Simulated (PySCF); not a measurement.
PySCF job for SiCl2, SMILES Cl[Si]Cl (connectivity only; charge and spin as stated), neutral, multiplicity 1, HF/def2-TZVPD. Geometry optimised at PBE-D3(BJ)/def2-TZVP. The isomer is the one that the SMILES or the coordinates give; other isomers of the formula were not compared.

```python
import numpy as np
from pyscf import gto, scf, dft, lo
from pyscf.data import radii
from pyscf.prop.polarizability import rks as pol

mol = gto.M(
    atom='''
    Si    0.00000000    0.00000000    0.93803539
    Cl    0.00000000   -1.62769879   -0.38624986
    Cl    0.00000000    1.62769879   -0.38624986
    ''',
    basis='def2-TZVPD',
    charge=0,
    spin=0,
    symmetry=True,
    max_memory=1600,
    verbose=4,
)
mf = scf.RHF(mol).density_fit(auxbasis='def2-universal-jkfit')
mf.conv_tol = 1e-10
mf.max_cycle = 100
mf.kernel()
mf.analyze()

# [left out here: the lines that compute and print the populations, bond orders and multipoles]
```

It prints:

```
PySCF version 2.14.0

[INPUT] verbose = 4
[INPUT] num. atoms = 3
[INPUT] num. electrons = 48
[INPUT] charge = 0
[INPUT] spin (= nelec alpha-beta = 2S) = 0
[INPUT] symmetry True subgroup None
[INPUT] Mole.unit = angstrom
[INPUT] Symbol           X                Y                Z      unit          X                Y                Z       unit  Magmom
[INPUT]  1 Si     0.000000000000   0.000000000000   0.938035390000 AA    0.000000000000   0.000000000000   1.772629982250 Bohr   0.0
[INPUT]  2 Cl     0.000000000000  -1.627698790000  -0.386249860000 AA    0.000000000000  -3.075904926386  -0.729906451052 Bohr   0.0
[INPUT]  3 Cl     0.000000000000   1.627698790000  -0.386249860000 AA    0.000000000000   3.075904926386  -0.729906451052 Bohr   0.0

nuclear repulsion = 167.018351656252
point group symmetry = C2v
symmetry origin: [0.00000000e+00 0.00000000e+00 8.66124476e-09]
symmetry axis x: [-1. -0. -0.]
symmetry axis y: [0. 1. 0.]
symmetry axis z: [0. 0. 1.]
num. orbitals of irrep A1 = 50
num. orbitals of irrep A2 = 19
num. orbitals of irrep B1 = 25
num. orbitals of irrep B2 = 41
number of shells = 47
number of NR pGTOs = 213
number of NR cGTOs = 135
basis = def2-TZVPD
ecp = {}


[settings echo left out]
init E= -1208.07303848254
HOMO (A1) = -0.259320271437947  LUMO (B1) = -0.0352440055772885  gap/eV = 6.09743
cycle= 1 E= -1207.98099514385  delta_E= 0.092  |g|= 0.378  |ddm|= 1.36
HOMO (A1) = -0.404693190485549  LUMO (B1) = -0.0443281329477898  gap/eV = 9.80603
cycle= 2 E= -1208.02208187623  delta_E= -0.0411  |g|= 0.222  |ddm|= 0.626
HOMO (A1) = -0.379986980315323  LUMO (B1) = 0.000146439890324146  gap/eV = 10.34396
cycle= 3 E= -1208.03479977383  delta_E= -0.0127  |g|= 0.0296  |ddm|= 0.206
HOMO (A1) = -0.377282781384231  LUMO (B1) = 0.00605784674109699  gap/eV = 10.43123
cycle= 4 E= -1208.03548395273  delta_E= -0.000684  |g|= 0.0109  |ddm|= 0.079
HOMO (A1) = -0.377912103635364  LUMO (B1) = 0.00598424381724527  gap/eV = 10.44635
[...]
MO #27 (B2 #9), energy= 0.0649791331537628 occ= 0
MO #28 (A1 #13), energy= 0.076088964036814 occ= 0
MO #29 (B1 #5), energy= 0.0849561281768807 occ= 0
MO #30 (B2 #10), energy= 0.095957705138062 occ= 0
MO #31 (A1 #14), energy= 0.105401352925168 occ= 0
MO #32 (A2 #3), energy= 0.11055131944638 occ= 0
MO #33 (A1 #15), energy= 0.116408573482025 occ= 0
MO #34 (B2 #11), energy= 0.127030792182389 occ= 0
MO #35 (B1 #6), energy= 0.168059912097048 occ= 0
MO #36 (A2 #4), energy= 0.196410652016134 occ= 0
MO #37 (A1 #16), energy= 0.202133198534842 occ= 0
MO #38 (A1 #17), energy= 0.214503395322149 occ= 0
MO #39 (B2 #12), energy= 0.236339189517699 occ= 0
MO #40 (A1 #18), energy= 0.258294626785421 occ= 0
MO #41 (B2 #13), energy= 0.260252153891767 occ= 0
MO #42 (B1 #7), energy= 0.277561997933972 occ= 0
MO #43 (B2 #14), energy= 0.290736626822202 occ= 0
MO #44 (A1 #19), energy= 0.293932571567296 occ= 0
MO #45 (A1 #20), energy= 0.308503170524408 occ= 0
MO #46 (A1 #21), energy= 0.324587469258818 occ= 0
MO #47 (B1 #8), energy= 0.32520091788264 occ= 0
MO #48 (A2 #5), energy= 0.338565573569571 occ= 0
MO #49 (B2 #15), energy= 0.347478888128759 occ= 0
MO #50 (B1 #9), energy= 0.366715839141621 occ= 0
MO #51 (A2 #6), energy= 0.369295239093523 occ= 0
MO #52 (B2 #16), energy= 0.377685059225701 occ= 0
MO #53 (A1 #22), energy= 0.430163045451973 occ= 0
MO #54 (B1 #10), energy= 0.492997925059003 occ= 0
MO #55 (A2 #7), energy= 0.505923765440734 occ= 0
MO #56 (A1 #23), energy= 0.526138150852892 occ= 0
MO #57 (B2 #17), energy= 0.528310645436161 occ= 0
MO #58 (A1 #24), energy= 0.544812039844356 occ= 0
MO #59 (B2 #18), energy= 0.588513564834749 occ= 0
MO #60 (A1 #25), energy= 0.599790810896398 occ= 0
MO #61 (B1 #11), energy= 0.688467777666052 occ= 0
MO #62 (A2 #8), energy= 0.688747721473367 occ= 0
MO #63 (A1 #26), energy= 0.723177654035791 occ= 0
MO #64 (B2 #19), energy= 0.762413526450704 occ= 0
MO #65 (A1 #27), energy= 0.770850585847938 occ= 0
MO #66 (B1 #12), energy= 0.783392454569992 occ= 0
MO #67 (B2 #20), energy= 0.793573382246263 occ= 0
MO #68 (B2 #21), energy= 0.797512701887448 occ= 0
MO #69 (A2 #9), energy= 0.799396908861455 occ= 0
MO #70 (A1 #28), energy= 0.826412538748276 occ= 0
MO #71 (B1 #13), energy= 0.836789402227751 occ= 0
MO #72 (A2 #10), energy= 0.845350733441464 occ= 0
MO #73 (B2 #22), energy= 0.870660949964353 occ= 0
MO #74 (A1 #29), energy= 0.919772483588429 occ= 0
MO #75 (A1 #30), energy= 0.939607728600761 occ= 0
MO #76 (B2 #23), energy= 0.954476296648206 occ= 0
MO #77 (B1 #14), energy= 1.2101749196468 occ= 0
MO #78 (A1 #31), energy= 1.22301894014909 occ= 0
MO #79 (B2 #24), energy= 1.23133652887318 occ= 0
MO #80 (A2 #11), energy= 1.25330329222543 occ= 0
MO #81 (B1 #15), energy= 1.25362869240766 occ= 0
MO #82 (A1 #32), energy= 1.26751104953009 occ= 0
MO #83 (A1 #33), energy= 1.34202197699327 occ= 0
MO #84 (B2 #25), energy= 1.3572404767981 occ= 0
MO #85 (B1 #16), energy= 1.37190784219086 occ= 0
MO #86 (B2 #26), energy= 1.41261161455294 occ= 0
MO #87 (A1 #34), energy= 1.42026506480802 occ= 0
MO #88 (A2 #12), energy= 1.47985155882363 occ= 0
MO #89 (B1 #17), energy= 1.53099799116994 occ= 0
MO #90 (B2 #27), energy= 1.54369361127644 occ= 0
MO #91 (A1 #35), energy= 1.57877527955095 occ= 0
MO #92 (A1 #36), energy= 1.88383608470051 occ= 0
MO #93 (B2 #28), energy= 2.07479173710712 occ= 0
MO #94 (B1 #18), energy= 2.26057873280774 occ= 0
MO #95 (A2 #13), energy= 2.26423824757005 occ= 0
MO #96 (B2 #29), energy= 2.27162638434231 occ= 0
MO #97 (A1 #37), energy= 2.27303488685249 occ= 0
MO #98 (B1 #19), energy= 2.29467928655066 occ= 0
MO #99 (A2 #14), energy= 2.30396245441794 occ= 0
MO #100 (A1 #38), energy= 2.30928716347674 occ= 0
MO #101 (B2 #30), energy= 2.30959214643947 occ= 0
MO #102 (A1 #39), energy= 2.32603015981506 occ= 0
MO #103 (B2 #31), energy= 2.3264002192694 occ= 0
MO #104 (B1 #20), energy= 2.39861911203966 occ= 0
MO #105 (A2 #15), energy= 2.3987773391837 occ= 0
MO #106 (B2 #32), energy= 2.40313192323486 occ= 0
MO #107 (A2 #16), energy= 2.40345561499536 occ= 0
MO #108 (A1 #40), energy= 2.40398230349417 occ= 0
MO #109 (B2 #33), energy= 2.42705387628497 occ= 0
MO #110 (A1 #41), energy= 2.44201542721018 occ= 0
MO #111 (B1 #21), energy= 2.50887878702993 occ= 0
MO #112 (A2 #17), energy= 2.64125299730279 occ= 0
MO #113 (B1 #22), energy= 2.64136373002527 occ= 0
MO #114 (A1 #42), energy= 2.66493242897381 occ= 0
MO #115 (B2 #34), energy= 2.70778439081452 occ= 0
MO #116 (B1 #23), energy= 2.73836550248764 occ= 0
MO #117 (A1 #43), energy= 2.74126908108965 occ= 0
MO #118 (A2 #18), energy= 2.77340155136282 occ= 0
MO #119 (B2 #35), energy= 2.77622832080762 occ= 0
MO #120 (B2 #36), energy= 2.79644839838407 occ= 0
MO #121 (A1 #44), energy= 2.92503172175052 occ= 0
MO #122 (A1 #45), energy= 3.06463877434281 occ= 0
MO #123 (B2 #37), energy= 3.27619980078602 occ= 0
MO #124 (B1 #24), energy= 6.56945864822409 occ= 0
MO #125 (A1 #46), energy= 6.78138663935852 occ= 0
MO #126 (B2 #38), energy= 6.90567108664394 occ= 0
MO #127 (A1 #47), energy= 10.5240863321976 occ= 0
MO #128 (A2 #19), energy= 11.5542948811707 occ= 0
MO #129 (B1 #25), energy= 11.5562905907403 occ= 0
MO #130 (B2 #39), energy= 11.5989771720096 occ= 0
MO #131 (A1 #48), energy= 11.611801344438 occ= 0
MO #132 (B2 #40), energy= 11.8623793799614 occ= 0
MO #133 (A1 #49), energy= 11.9922201010532 occ= 0
MO #134 (B2 #41), energy= 25.8581947947081 occ= 0
MO #135 (A1 #50), energy= 25.926545560382 occ= 0
 ** Mulliken pop on meta-lowdin orthogonal AOs  **
 ** Mulliken pop  **
pop of  0 Si 1s           2.00000
pop of  0 Si 2s           1.99994
pop of  0 Si 3s           1.70267
pop of  0 Si 4s           0.01119
pop of  0 Si 5s           0.00008
pop of  0 Si 6s           0.00030
pop of  0 Si 2px          1.99998
pop of  0 Si 2py          1.99999
pop of  0 Si 2pz          1.99998
pop of  0 Si 3px          0.21034
pop of  0 Si 3py          0.46697
pop of  0 Si 3pz          0.88506
pop of  0 Si 4px          0.00110
pop of  0 Si 4py          0.01188
pop of  0 Si 4pz          0.00428
pop of  0 Si 5px          0.00015
pop of  0 Si 5py          0.00042
pop of  0 Si 5pz          0.00014
pop of  0 Si 6px          0.00001
pop of  0 Si 6py          0.00001
pop of  0 Si 6pz          0.00001
pop of  0 Si 3dxy         0.00988
pop of  0 Si 3dyz         0.01632
pop of  0 Si 3dz^2        0.00836
pop of  0 Si 3dxz         0.00691
pop of  0 Si 3dx2-y2      0.01441
pop of  0 Si 4dxy         0.00023
pop of  0 Si 4dyz         0.00194
pop of  0 Si 4dz^2        0.00053
pop of  0 Si 4dxz         0.00011
pop of  0 Si 4dx2-y2      0.00049
pop of  0 Si 5dxy         0.00009
pop of  0 Si 5dyz         0.00103
pop of  0 Si 5dz^2        0.00022
pop of  0 Si 5dxz         0.00011
pop of  0 Si 5dx2-y2      0.00026
pop of  0 Si 4f-3         0.00046
pop of  0 Si 4f-2         0.00113
pop of  0 Si 4f-1         0.00101
pop of  0 Si 4f+0         0.00050
pop of  0 Si 4f+1         0.00013
pop of  0 Si 4f+2         0.00151
pop of  0 Si 4f+3         0.00070
pop of  1 Cl 1s           2.00000
pop of  1 Cl 2s           1.99995
pop of  1 Cl 3s           1.86407
pop of  1 Cl 4s           0.00218
pop of  1 Cl 5s           0.00177
pop of  1 Cl 6s           0.00068
pop of  1 Cl 2px          1.99999
pop of  1 Cl 2py          1.99999
pop of  1 Cl 2pz          1.99999
pop of  1 Cl 3px          1.87725
pop of  1 Cl 3py          1.72518
pop of  1 Cl 3pz          1.81299
pop of  1 Cl 4px          0.00049
pop of  1 Cl 4py          0.00217
pop of  1 Cl 4pz          0.00224
pop of  1 Cl 5px          0.00067
pop of  1 Cl 5py          0.00111
pop of  1 Cl 5pz          0.00121
pop of  1 Cl 6px          0.00020
pop of  1 Cl 6py          0.00017
pop of  1 Cl 6pz          0.00025
pop of  1 Cl 7px          0.00014
pop of  1 Cl 7py          0.00012
pop of  1 Cl 7pz          0.00015
pop of  1 Cl 3dxy         0.00286
pop of  1 Cl 3dyz         0.01059
pop of  1 Cl 3dz^2        0.00223
pop of  1 Cl 3dxz         0.00203
pop of  1 Cl 3dx2-y2      0.00459
pop of  1 Cl 4dxy         0.00023
pop of  1 Cl 4dyz         0.00046
pop of  1 Cl 4dz^2        0.00056
pop of  1 Cl 4dxz         0.00028
pop of  1 Cl 4dx2-y2      0.00036
pop of  1 Cl 5dxy         0.00003
pop of  1 Cl 5dyz         0.00031
pop of  1 Cl 5dz^2        0.00022
pop of  1 Cl 5dxz         0.00005
pop of  1 Cl 5dx2-y2      0.00009
pop of  1 Cl 4f-3         0.00016
pop of  1 Cl 4f-2         0.00022
pop of  1 Cl 4f-1         0.00043
pop of  1 Cl 4f+0         0.00021
pop of  1 Cl 4f+1         0.00002
pop of  1 Cl 4f+2         0.00056
pop of  1 Cl 4f+3         0.00010
pop of  2 Cl 1s           2.00000
pop of  2 Cl 2s           1.99995
pop of  2 Cl 3s           1.86407
pop of  2 Cl 4s           0.00218
pop of  2 Cl 5s           0.00177
pop of  2 Cl 6s           0.00068
pop of  2 Cl 2px          1.99999
pop of  2 Cl 2py          1.99999
pop of  2 Cl 2pz          1.99999
pop of  2 Cl 3px          1.87725
pop of  2 Cl 3py          1.72518
pop of  2 Cl 3pz          1.81299
pop of  2 Cl 4px          0.00049
pop of  2 Cl 4py          0.00217
pop of  2 Cl 4pz          0.00224
pop of  2 Cl 5px          0.00067
pop of  2 Cl 5py          0.00111
pop of  2 Cl 5pz          0.00121
pop of  2 Cl 6px          0.00020
pop of  2 Cl 6py          0.00017
pop of  2 Cl 6pz          0.00025
pop of  2 Cl 7px          0.00014
pop of  2 Cl 7py          0.00012
pop of  2 Cl 7pz          0.00015
pop of  2 Cl 3dxy         0.00286
pop of  2 Cl 3dyz         0.01059
pop of  2 Cl 3dz^2        0.00223
pop of  2 Cl 3dxz         0.00203
pop of  2 Cl 3dx2-y2      0.00459
pop of  2 Cl 4dxy         0.00023
pop of  2 Cl 4dyz         0.00046
pop of  2 Cl 4dz^2        0.00056
pop of  2 Cl 4dxz         0.00028
pop of  2 Cl 4dx2-y2      0.00036
pop of  2 Cl 5dxy         0.00003
pop of  2 Cl 5dyz         0.00031
pop of  2 Cl 5dz^2        0.00022
pop of  2 Cl 5dxz         0.00005
pop of  2 Cl 5dx2-y2      0.00009
pop of  2 Cl 4f-3         0.00016
pop of  2 Cl 4f-2         0.00022
pop of  2 Cl 4f-1         0.00043
pop of  2 Cl 4f+0         0.00021
pop of  2 Cl 4f+1         0.00002
pop of  2 Cl 4f+2         0.00056
pop of  2 Cl 4f+3         0.00010
 [note: PySCF takes these on meta-Lowdin orbitals]
 ** Mulliken atomic charges  **
charge of    0Si =      0.63915
charge of    1Cl =     -0.31958
charge of    2Cl =     -0.31958
Dipole moment(X, Y, Z, Debye):  0.00000,  0.00000,  1.15965
Mulliken charges [ 0.6327 -0.3164 -0.3164] spin [0. 0. 0.]
lowdin charges [ 0.0047 -0.0023 -0.0023] spin [0. 0. 0.]
meta_lowdin charges [ 0.6392 -0.3196 -0.3196] spin [0. 0. 0.]
IAO charges [ 0.6952 -0.3476 -0.3476] spin [0. 0. 0.]
bond order Si1-Cl2: Mayer 1.002, Wiberg (Lowdin) 2.276
bond order Si1-Cl3: Mayer 1.002, Wiberg (Lowdin) 2.276
bond order Cl2-Cl3: Mayer -0.015, Wiberg (Lowdin) 0.381
dipole / D [ 0.     -0.      1.1597] traceless quadrupole (Buckingham) / D A [[ 4.0803  0.      0.    ]
 [ 0.     -3.6289 -0.    ]
 [ 0.     -0.     -0.4514]]
ESP charges [ 0.2101 -0.1051 -0.1051]
Isotropic polarizability 55.9543227209
Polarizability anisotropy 19.2469638817
```

The run converged.
